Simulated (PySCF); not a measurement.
Ground-state electric properties of a mixed set of molecules.

All values: PBE0/def2-SVPD (PySCF) at GFN2-xTB geometries, gas phase, one conformer each. Core orbitals are frozen in the response; Δα² is half the sum of the squared differences of the principal polarisabilities.

Question: Rank by dipole moment, highest first.
A. `[SiH3:1][O:2][CH:3]1[CH2:4][O:5][CH2:6]1` with Si1–O2–C3–C4 -72°
B. `[CH2:1]=[C:2]([Cl:3])[CH2:4][O:5][C:6](=[O:7])[O:8][CH3:9]` with C1–C2–C4–O5 0°, C2–C4–O5–C6 180°, C4–O5–C6–O7 0°, O5–C6–O8–C9 180°
C. `[CH3:1][PH:2][c:3]1[cH:4][cH:5][c:6]([F:7])[cH:8][cH:9]1` with C1–P2–C3–C4 -72°
D. `[CH3:1][C:2](=[O:3])[CH2:4][S:5][C:6]1=[C:7]([F:8])[CH2:9]1` with C1–C2–C4–S5 48°, C2–C4–S5–C6 69°, C4–S5–C6–C7 6°

Answer: D (2.87 D), B (1.99 D), A (1.79 D), C (1.52 D).

Question: Rank by HOMO–LUMO gap, lowest first.
A. `C1C(=C1SCC(C)=O)F`
B. `CPc1ccc(cc1)F`
C. `[SiH3]OC1COC1`
D. `C#C[SiH2]S`
E. `C1C(F)(C=1)Cl`

Answer: A (5.42 eV), B (5.92 eV), D (6.76 eV), E (7.28 eV), C (7.41 eV).

All values together:

| SMILES | formula | μ (D) | HOMO (eV) | LUMO (eV) | α (Å³) | Δα (Å³) | electrons | α per electron (Å³) |
| --- | --- | --- | --- | --- | --- | --- | --- | --- |
| [SiH3]OC1COC1 | C3H8O2Si | 1.79 | -7.43 | -0.02 | 9.95 | 1.99 | 56 | 0.178 |
| C#C[SiH2]S | C2H4SSi | 1.51 | -7.46 | -0.70 | 10.34 | 4.45 | 46 | 0.225 |
| CPc1ccc(F)cc1 | C7H8FP | 1.52 | -6.64 | -0.71 | 15.81 | 8.45 | 74 | 0.214 |
| FC1(Cl)C=C1 | C3H2ClF | 3.01 | -8.24 | -0.95 | 6.95 | 2.05 | 46 | 0.151 |
| C=C(Cl)COC(=O)OC | C5H7ClO3 | 1.99 | -7.65 | -0.29 | 12.77 | 6.26 | 78 | 0.164 |
| CC(=O)CSC1=C(F)C1 | C6H7FOS | 2.87 | -6.45 | -1.04 | 13.77 | 3.95 | 76 | 0.181 |

Conformers: `[SiH3:1][O:2][CH:3]1[CH2:4][O:5][CH2:6]1` with Si1–O2–C3–C4 -72°; `[CH:1]#[C:2][SiH2:3][SH:4]` with C2–Si3–S4–H -59°; `[CH3:1][PH:2][c:3]1[cH:4][cH:5][c:6]([F:7])[cH:8][cH:9]1` with C1–P2–C3–C4 -72°; `[CH2:1]=[C:2]([Cl:3])[CH2:4][O:5][C:6](=[O:7])[O:8][CH3:9]` with C1–C2–C4–O5 0°, C2–C4–O5–C6 180°, C4–O5–C6–O7 0°, O5–C6–O8–C9 180°; `[CH3:1][C:2](=[O:3])[CH2:4][S:5][C:6]1=[C:7]([F:8])[CH2:9]1` with C1–C2–C4–S5 48°, C2–C4–S5–C6 69°, C4–S5–C6–C7 6°.

Q: How closely does the mean polarisability follow the number of electrons in this set?

A: The correlation coefficient is 0.86; α per electron runs from 0.151 to 0.225 Å³.

Run times: 6 timed runs behind this (TDDFT PBE0/def2-SVPD; inputs of 7 to 17 atoms) took 6.2 s to 1.7 min of wall time each (median 43 s), on one thread of various Arm Neoverse and Intel Xeon processors (where recorded). Some hosts were shared with other jobs, which can slow a run.
